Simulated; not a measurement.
Results of a calculation; reference values are marked as such.
Hs II, configuration [Rn] 5f13 6d5 7s1 7p2 (not the ground configuration).

Code: a radial shooting solver on a logarithmic mesh with Libxc functionals. Model: scalar-relativistic Kohn-Sham, PBE, spin-unpolarised, spherical densities, finite nucleus; Fermi nuclear charge, rms radius 5.97 fm (estimated from 0.836 A^(1/3) + 0.57 fm).

Energy parts (eV):
part                       energy
total                 -1157098.61
kinetic                1486099.77
electron-nucleus      -3040763.52
Hartree                 414849.17
exchange-correlation    -17284.03

Orbitals (lengths in bohr, moments of r in powers of bohr):
orbital  occ.  eigenvalue (eV)   <1/r>
1s          2        -174148.7   170.6
2s          2        -34841.30   40.31
2p          6        -26852.37   29.84
3s          2        -9254.727   14.50
3p          6        -7110.625   11.65
3d         10        -5704.087   10.56
4s          2        -2600.124   6.352
4p          6        -1905.045   5.269
4d         10        -1369.211   4.727
4f         14        -856.5785   4.377
5s          2        -662.1053   2.991
5p          6        -433.3176   2.481
5d         10        -241.6136   2.111
5f         13         -65.1395   1.652
6s          2        -124.9871   1.336
6p          6         -65.6391   1.036
6d          5         -19.9426  0.7101
7s          1         -19.4351  0.5179
7p          2          -9.4261  0.3619

The highest occupied level is 7p at -9.426 eV. The electron density at the nucleus is 2.821e+07 e/bohr^3 (large components only). Summed over all electrons, <r^2> = 84.67 bohr^2, which gives a Langevin (diamagnetic) susceptibility term of -67.1 x 10^-6 cm^3/mol. The density falls to 0.001 e/bohr^3 at r = 4.83 bohr.

Timing: the run behind this took 0.22 s (wall time) on one thread (processor not recorded).
